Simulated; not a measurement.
C$_{4}$H$_{9}$O (SMILES C[CH]OCC), doublet, at a GFN2-xTB geometry; R2SCAN/STO-3G.

A correct input:

Input for the program:
Input:
```yaml
crystal:
  periodic: [false, false, false]
  atoms:
    - {symbol: C, position_ang: [2.42925305, 0.25215257, -0.28320844]}
    - {symbol: C, position_ang: [1.19771399, -0.11159954, 0.45470576]}
    - {symbol: O, position_ang: [0.02113498, -0.00237585, -0.24192654]}
    - {symbol: C, position_ang: [-1.15676107, -0.21861340, 0.49688265]}
    - {symbol: C, position_ang: [-2.35106631, 0.00885784, -0.41613902]}
    - {symbol: H, position_ang: [2.30742479, 0.00140051, -1.33406557]}
    - {symbol: H, position_ang: [2.65549635, 1.32458697, -0.21792943]}
    - {symbol: H, position_ang: [3.28361976, -0.28815369, 0.12189991]}
    - {symbol: H, position_ang: [1.14846418, -0.02130956, 1.53031517]}
    - {symbol: H, position_ang: [-1.19215096, 0.47041816, 1.35493280]}
    - {symbol: H, position_ang: [-1.16646059, -1.24685935, 0.88998458]}
    - {symbol: H, position_ang: [-3.27395169, -0.15673431, 0.13234980]}
    - {symbol: H, position_ang: [-2.30764332, -0.67573691, -1.25872496]}
    - {symbol: H, position_ang: [-2.33871651, 1.02660997, -0.79679563]}
basis:
  gaussian:
    orbitals: STO-3G
hamiltonian:
  xc: r2scan
magnetization: {spin_polarized: true, initial_magnetization: 1}
```

It converges to -229.95741 Eh.

Edit:
```diff
 magnetization: {spin_polarized: true, initial_magnetization: 1}
+total_charge: 0.5
```

Q: What does the program do after this edit?

A: The charge isn't a whole number. The program stops before any SCF cycle: `Error: invalid value for 'total_charge': a molecule in open space takes a whole number`.

Edit:
```diff
-    - {symbol: H, position_ang: [-1.16646059, -1.24685935, 0.88998458]}
+    - {symbol: H, position_ang: [-1.15967093, -0.52708719, 0.61481323]}
```

Q: What happens when this is run?

A: Two atoms were placed far too close. The run ends without an error, but with the wrong result: -226.96705 Eh against -229.95741 Eh for the correct input (2.99 Eh).

Edit:
```diff
   xc: r2scan
-magnetization: {spin_polarized: true, initial_magnetization: 1}
+magnetization: {spin_polarized: true, initial_magnetization: 3}
```

Q: What happens when this is run?

A: 3 unpaired electrons were typed, another state of the same parity. The run ends without an error, but with the wrong result: -229.56967 Eh against -229.95741 Eh for the correct input (243.3 kcal/mol). Signs: <S^2> 3.76 in place of 0.75.
